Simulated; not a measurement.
Someone proposes this structure and relaxes it. Ga(Me)(NH2) (intended: SMILES [CH3][Ga][NH2]), positions of Ga1 and N6 exchanged.

```xyz
8

Ga     0.4608    -1.5760     0.8883
C     -0.2539     1.2687    -0.7670
H     -1.2235     1.7264    -0.5767
H     -0.3526     0.4774    -1.5074
H      0.4460     2.0244    -1.1175
N      0.4807     0.3167     1.0416
H     -0.3256    -2.0237     0.4211
H      0.7681    -2.2139     1.6177
```
Charge 0, spin multiplicity 2.

### Question
Where does a relaxation with PBE0/def2-TZVP, unrestricted take it?

### Answer
After 42 energy evaluations the energy has fallen by 323.6 kcal/mol and it rearranges. Against the start: Newly counted as bonds: C2–N6 (2.17 → 1.40 Å). The end point (Cs): minimum.

Final geometry:
```xyz
8

Ga     0.1897    -1.4939     0.8450
C     -0.1681     1.1815    -0.6437
H     -0.7874     2.0625    -0.4324
H     -0.4242     0.8162    -1.6506
H      0.8806     1.5100    -0.7168
N     -0.3151     0.1671     0.3169
H     -0.7312    -2.6742     0.4010
H      1.3557    -1.5693     1.8808
```

Another start of this set ends 43.5 kcal/mol lower at this level (the intended structure, SMILES [CH3][Ga][NH2]; Cs). At the end point <S²> = 0.76. Bonds are judged by distance (1.2 times the sum of covalent radii, 1.32 for bridging hydrogen, 1.5 where pieces are held stiffly; atoms across a flat four-ring of two O, N, S or halogen bridges, and doubly bridged s-block atoms, are not joined).
